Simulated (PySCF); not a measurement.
Os(C5H4Me)(CO)2(GeH3), C8H10GeO2Os (singlet state).
Geometry (PBE0-D3(BJ)/def2-SVP, Å), atoms numbered from 1 in this order:
```
atom  x, y, z in Å
Os1   -0.484    0.022   -0.501
C2     1.027    0.892    0.989
C3     2.115    1.862    0.666
C4    -0.288    1.209    1.438
C5    -0.982   -0.015    1.728
C6    -0.091   -1.090    1.459
C7     1.141   -0.543    0.993
H8     2.774    1.476   -0.124
H9     2.734    2.050    1.557
H10    1.702    2.822    0.329
H11   -0.686    2.215    1.562
H12   -1.997   -0.103    2.111
H13   -0.312   -2.149    1.584
H14    2.030   -1.109    0.721
C15    0.457    0.280   -2.098
O16    1.087    0.456   -3.046
C17   -2.025    0.755   -1.282
O18   -2.975    1.227   -1.728
Ge19  -1.223   -2.177   -1.434
H20   -2.307   -2.825   -0.533
H21   -0.047   -3.187   -1.486
H22   -1.815   -2.114   -2.861
```

Definitions: NICS(0) = −σiso at the ring centroid; NICS(1) = −σiso and NICS(1)zz = −σzz at ±1 Å along the ring normal z. Level: GIAO B3LYP/pcSseg-1 (pcSseg-2 on Ge, def2-TZVP on Os) (PySCF, non-relativistic apart from core potentials, gas phase) on the PBE0-D3(BJ)/def2-SVP geometry, one conformer. Atoms past krypton carry core potentials. Spin–orbit coupling is left out although an atom past zinc is present.

Ring bond lengths (Å): C2–C4 1.424, C4–C5 1.436, C5–C6 1.422, C6–C7 1.426, C7–C2 1.439.

Problem. Give the NICS values of each ring in ppm.

Solution. 
```tsv
ring	type	NICS(0)	NICS(1), two faces	NICS(1)zz, two faces	rms pucker (Å)	centre to ring atoms, mean (Å)
C2–C4–C5–C6–C7	5-membered carbocycle	-24.9	-12.2 / -55.0	-30.4 / -58.9	0.00	1.22
```

Problem. What do they say, and how far can they be read as aromaticity?

Solution. 
- C2–C4–C5–C6–C7: mean NICS(1)zz -44.7 ppm, shielded. C2, C4, C5, C6, C7 have four or more neighbours; no verdict on aromaticity is drawn. The two faces differ by 28.5 ppm, so no symmetry operation interchanges them. NICS(0) lies 9 ppm above the mean NICS(1).

Problem. At the second NICS(1) probe listed for ring C2–C4–C5–C6–C7, 1 Å off the ring, what do the in-plane components average?

Solution. The isotropic value is a third of the trace: (3 × -55.0 − (-58.9))/2 = -53.0 ppm.

Problem. Give the inner angles of the rings.

Solution. 
- C2–C4–C5–C6–C7: C2 107.1°, C4 108.7°, C5 107.6°, C6 108.2°, C7 108.3°; sum 540.0° against 540° for a flat convex ring.

Problem. How do the values depend on the level or the medium?

Solution. 
| level | NICS(0), C2–C4–C5–C6–C7 | mean NICS(1)zz, C2–C4–C5–C6–C7 |
| --- | --- | --- |
| B3LYP/pcSseg-1 (pcSseg-2 on Ge, def2-TZVP on Os), gas | -24.9 | -44.7 |
| PBE/pcSseg-1 (pcSseg-2 on Ge, def2-TZVP on Os), gas | -24.0 | -45.5 |
| PBE0/pcSseg-1 (pcSseg-2 on Ge, def2-TZVP on Os), gas | -25.4 | -46.4 |

The geometry is the same throughout.

Run times: 3 timed runs behind this (inputs of 22 atoms) took 55 to 83 s of wall time each, on 2 threads of Intel Xeon 6975P-C. The hosts were shared, so the times are rough.
